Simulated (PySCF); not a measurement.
A PySCF script (with the pyscf-properties extension) for the NMR shieldings of `InChI=1S/C2H6F3GeN/c3-2(4,5)1-6-7/h1,6-7H2`, on a GFN2-xTB geometry:

```python
import basis_set_exchange as bse
import numpy as np
from pyscf import gto, dft
from pyscf.prop import nmr

atoms = """
N     1.834953    0.659634    0.859929
Ge    0.898019    0.668423   -0.673779
C    -0.589871   -0.679003   -0.794852
C    -1.449202   -0.458398    0.399147
F    -1.796006    0.837782    0.532714
F    -2.597018   -1.156242    0.404800
F    -0.810227   -0.780372    1.541441
H     2.394305   -0.157272    1.062626
H     1.343318    0.924639    1.702590
H     1.872797    0.346332   -1.765227
H     0.319640    2.036548   -0.821641
H    -1.192505   -0.534226   -1.687857
H    -0.232592   -1.707361   -0.777619
"""
names = dict.fromkeys(["N", "Ge", "C", "F", "H"], "pcSseg-1")
basis = {el: gto.basis.parse(bse.get_basis(n, elements=[el], fmt="nwchem")) for el, n in names.items()}
mol = gto.M(atom=atoms, basis=basis, charge=0, verbose=0)
mf = dft.RKS(mol, xc="PBE0")
mf.grids.level = 2
mf.grids.alignment = dft.numint.BLKSIZE   # the property module wants whole blocks of grid points
mf.conv_tol = 1e-9
mf.kernel()

calc = nmr.RKS(mf)   # GIAO
C = mf.mo_coeff
Co = C[:, mf.mo_occ > 0]
resp = mf.gen_response(singlet=True, hermi=2)
def vind(x):   # induced exchange potential for any number of trial vectors
    d = np.einsum("pi,xij,qj->xpq", C, 2 * x.reshape(-1, C.shape[1], Co.shape[1]), Co, optimize=True)
    return np.einsum("xpq,pi,qj->xij", resp(d - d.transpose(0, 2, 1)), C, Co, optimize=True).ravel()
mo1, _ = nmr.rhf.solve_mo1(calc, with_cphf=vind)
sigma = calc.kernel(mo1)
for i, s in enumerate(sigma):   # ppm
    print("%2d %-2s %9.2f" % (i, mol.atom_pure_symbol(i), np.trace(s) / 3))
```

Task: What are the results?

Result: 
```
 0 N     263.42
 1 Ge   1406.87
 2 C     159.34
 3 C      49.56
 4 F     242.48
 5 F     237.64
 6 F     242.47
 7 H      31.65
 8 H      31.33
 9 H      27.26
10 H      27.05
11 H      30.15
12 H      30.00
```

These numbers come from an equivalent density-fitted implementation of the same equations, which agrees with the script to about 0.01 ppm for H and up to a few tenths of a ppm for heavy atoms, so last digits may differ.

Relativistic effects, spin–orbit coupling among them, are left out; they matter for Ge and for the light atoms bonded to it.

Size and cost of the density-fitted run: 173 basis functions, 54 s wall time on 1 thread of an Arm Neoverse N1, shared host; peak memory 0.85 GiB.
